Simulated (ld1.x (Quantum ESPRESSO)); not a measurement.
Configuration tests for astatine (TM semilocal)

* Element: At
* Generator: ld1.x (Quantum ESPRESSO) 7.5
* Type: norm-conserving Troullier–Martins (semilocal form)
* Functional: PBEsol
* Relativity: scalar-relativistic
* Frozen core: [Kr] 4d10 4f14
* Valence charge: 25
* Reference configuration: 5s2 5p6 5d10 6s2 6p5
* Partial waves: 5s (bound): rc 1.15 bohr; 5d (bound): rc 1.40 bohr; 5p (bound): rc 1.10 bohr
* Local potential: the p channel
* Core correction: none

Occupied shells without a wave of their own: 6p, 6s. They enter only through the test configuration that unscreens the potential.

Energies are relative to the spin-unpolarised reference configuration 5s2 5p6 5d10 6s2 6p5; without spin polarisation the order of configurations can differ from experiment.

| valence configuration | charge | ΔE all-electron (eV) | error AE − PS (meV) |
| --- | --- | --- | --- |
| 5s2 5p6 5d10 6s2 6p4 | +1 | 10.519 | -356 |
| 5s2 5p6 5d10 6s2 6p3 | +2 | 29.275 | -869 |
| 5s2 5p6 5d10 6s2 6p2 | +3 | 56.971 | -1545 |
| 5s2 5p6 5d10 6s1 6p5 | +1 | 24.096 | -4433 |
| 5s2 5p6 5d10 6s2 6p1 | +4 | 94.156 | -2387 |
| 5s1 5p6 5d10 6s2 6p5 | +1 | 195.154 | -84 |
| 5s2 5p6 5d9 6s2 6p5 | +1 | 46.355 | -9.5 |

Levels in the configuration 5s2 5p6 5d10 6s2 6p1:

| level | all-electron (eV) | pseudo (eV) |
| --- | --- | --- |
| 5s | -228.748 | -229.574 |
| 5p | -158.911 | -159.723 |
| 5d | -81.345 | -82.130 |
| 6s | -58.001 | -63.593 |
| 6p | -42.103 | -43.010 |

These tests converged, but a pseudo level misses the all-electron one widely, so the file describes the atom poorly there or has found another state: 5s2 5p6 5d10 6s2 6p4: 6s by 4.4 eV; 5s2 5p6 5d10 6s2 6p3: 6s by 4.7 eV; 5s2 5p6 5d10 6s2 6p2: 6s by 5.1 eV; 5s2 5p6 5d10 6s1 6p5: 6s by 4.8 eV; 5s2 5p6 5d10 6s2 6p1: 6s by 5.6 eV; 5s1 5p6 5d10 6s2 6p5: 6s by 5.1 eV; 5s2 5p6 5d9 6s2 6p5: 6s by 4.8 eV. ld1.x printed “convergence not achieved” for 4 of the counted tests; their residual had stalled under 1e-8, short of the target of 1e-14. The 6p, 6s levels have no wave, so the channel is fitted at the deeper level alone: the likely source of the large errors.

The potential misses its own reference levels by up to 4.1 eV, so it is not fit for use.

The calculation behind this took 3.3 s on one thread (processor not recorded).
